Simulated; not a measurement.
C4H13N2Si, charge +1, singlet, at a GFN2-xTB geometry (a state made from the parent by changing its charge); B3LYP5/STO-3G.

The input:
Input:
```yaml
crystal:
  periodic: [false, false, false]
  atoms:
    - {symbol: C, position_ang: [1.61334050, -1.27671137, 0.79868427]}
    - {symbol: N, position_ang: [1.47161817, -0.05566807, 0.01608865]}
    - {symbol: C, position_ang: [2.71427400, 0.32250311, -0.64415659]}
    - {symbol: Si, position_ang: [0.04592144, 0.80795579, -0.19279041]}
    - {symbol: N, position_ang: [-1.46903040, 0.10119801, -0.02695278]}
    - {symbol: C, position_ang: [-1.76083414, -1.31833640, -0.17946683]}
    - {symbol: C, position_ang: [-2.64667289, 0.86689119, 0.36034922]}
    - {symbol: H, position_ang: [0.70457595, -1.49434475, 1.35229669]}
    - {symbol: H, position_ang: [1.85157919, -2.12169857, 0.15053243]}
    - {symbol: H, position_ang: [2.43191909, -1.15227728, 1.50896601]}
    - {symbol: H, position_ang: [3.01117216, -0.45500019, -1.34997237]}
    - {symbol: H, position_ang: [2.60504527, 1.25889054, -1.18484993]}
    - {symbol: H, position_ang: [3.50655244, 0.43519622, 0.09668697]}
    - {symbol: H, position_ang: [0.12543545, 2.20694935, -0.52661132]}
    - {symbol: H, position_ang: [-2.57925454, -1.43998717, -0.89041271]}
    - {symbol: H, position_ang: [-0.89510681, -1.85791296, -0.55239757]}
    - {symbol: H, position_ang: [-2.07163929, -1.75010541, 0.77333825]}
    - {symbol: H, position_ang: [-2.42387508, 1.92867249, 0.42424943]}
    - {symbol: H, position_ang: [-3.00706896, 0.52719303, 1.33274607]}
    - {symbol: H, position_ang: [-3.44099423, 0.71825488, -0.37191775]}
basis:
  gaussian:
    orbitals: STO-3G
hamiltonian:
  xc: b3lyp5
total_charge: 1
```

It wrote (shortened):

```
Functional definition: B3LYP5
701 factors; integrals over basis functions are off by at most 3.3e-5 eV
mean field evaluation 1: about -15021.6208 eV, gradient 3.2e1 eV
mean field evaluation 2: about -15016.5633 eV, gradient 5.3e1 eV
mean field evaluation 4: about -15025.3611 eV, gradient 5.2e-1 eV
mean field evaluation 8: about -15025.2802 eV, gradient 1.0e-2 eV
mean field evaluation 16: about -15025.2802 eV, gradient 7.0e-6 eV
mean field -15025.28017013 eV, -552.1688617517 hartree, gradient 7.0e-6 eV, S^2 0.000000; 0 other end points of the search recorded, 0 dependent functions left out
reference -15025.28042878 eV, -552.1688712569 hartree; 32, 32 occupied and 20, 20 virtual orbitals, 701 factors
Total energy: -15025.28042878 eV, -552.1688712569 hartree
```
